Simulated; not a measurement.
Geometry (Å), basis def2-TZVP:
```xyz
2

Hg     0.00000     0.00000    -1.43699
Hg     0.00000     0.00000     1.43699
```

Output of a run of the program:

```
Functional definition: SVWN5
integrals: 0.03 GiB planned
780 factors; their error is unknown
mean field: 0.24 GiB planned
mean field evaluation 1: about -8333.8610 eV, gradient 1.2e1 eV
mean field evaluation 2: about -8333.1126 eV, gradient 2.0e1 eV
mean field evaluation 4: about -8334.3425 eV, gradient 3.0e-1 eV
mean field evaluation 8: about -8334.3366 eV, gradient 7.3e-4 eV
mean field -8334.33657417 eV, -306.2812198846 hartree, gradient 2.6e-6 eV, S^2 0.750872; 0 other end points of the search recorded, 0 dependent functions left out
the calculation of the forces begins
reference -8334.33660701 eV, -306.2812210915 hartree; 20, 19 occupied and 66, 67 virtual orbitals, 780 factors
relax step   1: F+E_penalty+E_count = -8334.33657417 eV  Δ(F+E_penalty+E_count) = +0.000e0 eV  max|allowed force component| = 4.942e-1 eV/Å  Δτ_max = 0.0000 Å  (26 SCF iters, accepted)
these checks for a lower state are left out or cut short: starts, cluster_reference, orbital_swaps, neighbouring_geometries, increment
integrals: 0.03 GiB planned
780 factors; their error is unknown
mean field: 0.24 GiB planned
mean field evaluation 16: about -8334.3717 eV, gradient 1.6e-2 eV
mean field -8334.36627904 eV, -306.2823115182 hartree, gradient 3.6e-5 eV, S^2 0.750912; 0 other end points of the search recorded, 0 dependent functions left out
the calculation of the forces begins
reference -8334.36631174 eV, -306.2823127199 hartree; 20, 19 occupied and 66, 67 virtual orbitals, 780 factors
relax step   2: F+E_penalty+E_count = -8334.36627904 eV  Δ(F+E_penalty+E_count) = -2.970e-2 eV  max|allowed force component| = 3.154e-1 eV/Å  Δτ_max = 0.0361 Å  (25 SCF iters, accepted)
these checks for a lower state are left out or cut short: starts, cluster_reference, orbital_swaps, neighbouring_geometries, increment
integrals: 0.03 GiB planned
780 factors; their error is unknown
mean field: 0.25 GiB planned
mean field -8334.37565917 eV, -306.2826562319 hartree, gradient 1.2e-5 eV, S^2 0.750982; 0 other end points of the search recorded, 0 dependent functions left out
the calculation of the forces begins
reference -8334.37569160 eV, -306.2826574236 hartree; 20, 19 occupied and 66, 67 virtual orbitals, 780 factors
relax step   3: F+E_penalty+E_count = -8334.37565917 eV  Δ(F+E_penalty+E_count) = -9.380e-3 eV  max|allowed force component| = 2.264e-1 eV/Å  Δτ_max = 0.0638 Å  (28 SCF iters, accepted)
these checks for a lower state are left out or cut short: starts, cluster_reference, orbital_swaps, neighbouring_geometries, increment
integrals: 0.03 GiB planned
780 factors; their error is unknown
mean field: 0.24 GiB planned
mean field evaluation 32: about -8334.3804 eV, gradient 1.2e-5 eV
mean field -8334.38043688 eV, -306.2828318095 hartree, gradient 3.6e-5 eV, S^2 0.750958; 0 other end points of the search recorded, 0 dependent functions left out
the calculation of the forces begins
reference -8334.38046941 eV, -306.2828330049 hartree; 20, 19 occupied and 66, 67 virtual orbitals, 780 factors
relax step   4: F+E_penalty+E_count = -8334.38043688 eV  Δ(F+E_penalty+E_count) = -4.778e-3 eV  max|allowed force component| = 4.518e-3 eV/Å  Δτ_max = 0.0224 Å  (25 SCF iters, accepted)
these checks for a lower state are left out or cut short: starts, cluster_reference, orbital_swaps, neighbouring_geometries, increment
integrals: 0.03 GiB planned
780 factors; their error is unknown
mean field: 0.25 GiB planned
mean field -8334.38043828 eV, -306.2828318608 hartree, gradient 1.5e-5 eV, S^2 0.750959; 0 other end points of the search recorded, 0 dependent functions left out
the calculation of the forces begins
reference -8334.38047080 eV, -306.2828330561 hartree; 20, 19 occupied and 66, 67 virtual orbitals, 780 factors
relax step   5: F+E_penalty+E_count = -8334.38043828 eV  Δ(F+E_penalty+E_count) = -1.396e-6 eV  max|allowed force component| = 2.508e-3 eV/Å  Δτ_max = 0.0008 Å  (20 SCF iters, accepted)
integrals: 0.03 GiB planned
780 factors; their error is unknown
mean field: 0.25 GiB planned
mean field -8334.38043828 eV, -306.2828318608 hartree, gradient 1.5e-5 eV, S^2 0.750959; 1 other end points of the search recorded, 0 dependent functions left out
the calculation of the forces begins
reference -8334.38047080 eV, -306.2828330561 hartree; 20, 19 occupied and 66, 67 virtual orbitals, 780 factors
Total energy: -8334.38047080 eV, -306.2828330561 hartree
Atom 0 at     0.000000     0.000000    -1.358685 Å, force    -0.000000     0.000000    -0.002508 eV/Å
Atom 1 at    -0.000000    -0.000000     1.358685 Å, force     0.000000    -0.000000     0.002508 eV/Å
Dipole moment:    -0.000000     0.000000    -0.000000 e Å
```

### Question
Write an input that produces this run.

### Answer
This is not unique; one that fits is 
Input:
```yaml
crystal:
  periodic: [false, false, false]
  atoms:
    - {symbol: Hg, position_ang: [-0.00000000, -0.00000000, -1.43698630]}
    - {symbol: Hg, position_ang: [0.00000000, 0.00000000, 1.43698630]}
basis:
  gaussian:
    orbitals: def2-TZVP
hamiltonian:
  xc: {name: SVWN5}
total_charge: 1
magnetization: {spin_polarized: true, initial_magnetization: 1}
relax: {f_tol: 0.003, max_steps: 100}
```
